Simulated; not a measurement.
The numbers below are computed, except where a source is named.
Q: The hassium ion Hs4+, 104 electrons, occupied as [Rn] 5f14 6d3 7d1 (not the ground configuration). Code: a radial shooting solver on a logarithmic mesh with Libxc functionals. Model: scalar-relativistic Kohn-Sham, OLYP, spin-polarised, spherical densities, finite nucleus; open shells are filled with parallel spins first (spin-orbit coupling, left out, can overturn this in heavy ions); Fermi nuclear charge, rms radius 5.97 fm (estimated from 0.836 A^(1/3) + 0.57 fm). Some entries of the table are withheld. Estimate them.

orbital,occ.,eigenvalue (Ry),<r> (bohr)
1s down,1,-12800.02,0.01051
1s up,1,-12800.02,0.01051
2s up,1,-2563.381,0.04409
2s down,1,-2563.372,0.04409
2p up,3,-1976.383,0.04359
2p down,3,-1976.375,0.04359
3s up,1,-682.4581,0.1147
3s down,1,-682.4544,0.1147
3p up,3,-524.8988,0.1231
3p down,3,-524.8951,0.1231
3d up,5,-421.6132,0.1132
3d down,5,-421.6067,0.1132
4s up,1,-193.1336,0.2448
4s down,1,-193.1263,0.2448
4p up,3,-142.0398,0.2719
4p down,3,-142.0331,0.2719
4d up,5,-102.6879,0.2806
4d down,5,-102.6799,0.2806
4f up,7,-65.01083,0.2676
4f down,7,-65.00314,0.2676
5s up,1,-50.64147,0.4871
5s down,1,-50.62428,0.4871
5p up,3,-33.81793,0.5597
5p down,3,-33.80412,0.5597
5d up,5,-19.75904,0.6362
5d down,5,-19.74663,0.6360
6s up,1,-11.38855,1.021
6s down,1,-11.31359,1.015
6p up,3,-7.10573,1.265
6p down,3,-6.95129,1.256
5f up,7,-6.86001,(1)
5f down,7,-6.82660,(2)
6d up,3,-3.69902,1.691
6d down,0,-3.52238,1.735
7s up,0,-3.43022,(3)
7s down,0,-3.37637,(4)
7p up,0,-2.41072,2.862
7d up,1,-1.58206,3.864

A: 
(1) 5f up <r> (bohr): 0.7970
(2) 5f down <r> (bohr): 0.7919
(3) 7s up <r> (bohr): 2.223
(4) 7s down <r> (bohr): 2.293

The run behind this took 0.39 s of wall time on one thread (processor not recorded).
